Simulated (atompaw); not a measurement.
Plane-wave convergence, PAW (atompaw) potential for H (Z = 1)

| Item | Value |
| --- | --- |
| Element | H |
| Generator | atompaw 4.2.0.5 |
| Type | PAW |
| Functional | PBE |
| Relativity | scalar-relativistic |
| Frozen core | none |
| Valence charge | 1 |
| Reference configuration | 1s0.75 (charge +0.25) |
| Partial waves | 1s (bound): rc 0.85 bohr; 1s channel at 0.05 Ry: rc 0.85 bohr; 2p channel at 0.1 Ry: rc 0.85 bohr; 2p channel at 1.4 Ry: rc 0.85 bohr |
| Local potential | bessel scheme, radius 0.65 bohr |
| Core correction | none |
| Augmentation charge | sinc compensation charge, radius 0.70 bohr; PAW radius 0.85 bohr; waves and projectors: modrrkj vanderbiltortho |

The pseudo-atom Hamiltonian at the reference potential is diagonalised in spherical Bessel functions j_l(qr) that vanish at 20 bohr, with q² up to the cutoff. All-electron valence levels (Ry): 1s -0.6975.

**Question.** How do the lowest levels (Ry) of each channel move with the cutoff, and are there ghosts?

**Answer.**

| cutoff (Ry) | s #1 | s #2 | p #1 | d #1 | d #2 | f #1 | Σ f·Δε (mRy) |
| --- | --- | --- | --- | --- | --- | --- | --- |
| 8 | -0.6589 | -0.0498 | -0.0349 | 0.0357 | 0.1356 | 0.0817 | 29.0 |
| 10 | -0.6721 | -0.0509 | -0.0350 | 0.0357 | 0.1356 | 0.0817 | 19.1 |
| 12 | -0.6810 | -0.0516 | -0.0350 | 0.0357 | 0.1356 | 0.0817 | 12.4 |
| 15 | -0.6869 | -0.0521 | -0.0350 | 0.0357 | 0.1356 | 0.0817 | 8.0 |
| 18 | -0.6922 | -0.0525 | -0.0350 | 0.0357 | 0.1356 | 0.0817 | 4.0 |
| 21 | -0.6942 | -0.0527 | -0.0350 | 0.0357 | 0.1356 | 0.0817 | 2.5 |
| 25 | -0.6954 | -0.0527 | -0.0350 | 0.0357 | 0.1356 | 0.0817 | 1.6 |
| 30 | -0.6965 | -0.0528 | -0.0350 | 0.0357 | 0.1356 | 0.0817 | 0.8 |
| 35 | -0.6971 | -0.0529 | -0.0350 | 0.0357 | 0.1356 | 0.0817 | 0.4 |
| 40 | -0.6973 | -0.0529 | -0.0350 | 0.0357 | 0.1356 | 0.0817 | 0.2 |
| 400 | -0.6976 | -0.0530 | -0.0350 | 0.0357 | 0.1356 | 0.0817 | 0.0 |

Result: no extra level below or beside the all-electron valence levels (s, p, d, f tested); 10 mRy is reached at 15 Ry and 1 mRy at 30 Ry.

Time and hardware: the atompaw run behind this took 0.28 s (wall time) on one thread (processor not recorded).
